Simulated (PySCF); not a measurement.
A series of substituents X on one scaffold: SiH2(OH)-X. Gas-phase values, no solvent. One relaxed conformer stands for each flexible species; it need not be the lowest. Strings in code marks are SMILES.

These are PBE0-D4/def2-TZVP run with PySCF 2.14.0 values and carry that method's errors. Delta-SCF ions had no search for a lower state. Excitations are Tamm–Dancoff values on a coarser integration grid. The basis has no diffuse functions, so Rydberg states are missing or too high.

| species | vertical ionisation energy (Delta-SCF) (eV) | S1–T1 gap (TDA) (eV) | HOMO–LUMO gap (eV) | HOMO (eV) | S1 excitation (TDA) (eV) | S1 oscillator strength |
|---|---|---|---|---|---|---|
| X = methyl (`[SiH2](O)C` (C–Si–O–H torsion 70°)) | 10.67 | 0.38 | 8.91 | -8.41 | 7.36 | 0.009 |
| X = ethyl | 10.14 | 0.34 | 8.46 | -8.05 | 7.02 | 0.008 |
| X = fluoro | 11.90 | 0.49 | 9.71 | -9.33 | 8.18 | 0.008 |
| X = bromo | 10.73 | 0.35 | 8.49 | -8.41 | 7.14 | 0.000 |
| X = iodo (`O[SiH2]I` (H–O–Si–I torsion 54°)) | 9.91 | 0.51 | 7.40 | -7.69 | 6.01 | 0.013 |
| X = silyl | 9.94 | 0.77 | 7.39 | -7.86 | 6.06 | 0.013 |
| X = vinyl (`C=C[SiH2]O` (C–C–Si–O torsion -6°, C–Si–O–H torsion -73°)) | 10.11 | 2.25 | 7.49 | -7.96 | 6.49 | 0.006 |
| X = ethynyl (`C#C[SiH2]O`) | 10.50 | 1.01 | 7.72 | -8.30 | 5.87 | 0.001 |
| X = methylsulfinyl | 9.06 | 0.55 | 6.39 | -6.99 | 4.81 | 0.004 |
| X = isocyano | 11.35 | 1.89 | 8.25 | -8.98 | 7.06 | 0.040 |
| X = siloxy (`[SiH3]O[SiH2]O` (H–O–Si–O torsion 72°, O–Si–O–Si torsion 68°)) | 10.77 | 0.37 | 8.86 | -8.74 | 7.48 | 0.002 |
| X = thioformyl | 9.09 | 0.64 | 3.88 | -6.90 | 2.11 | 0.000 |
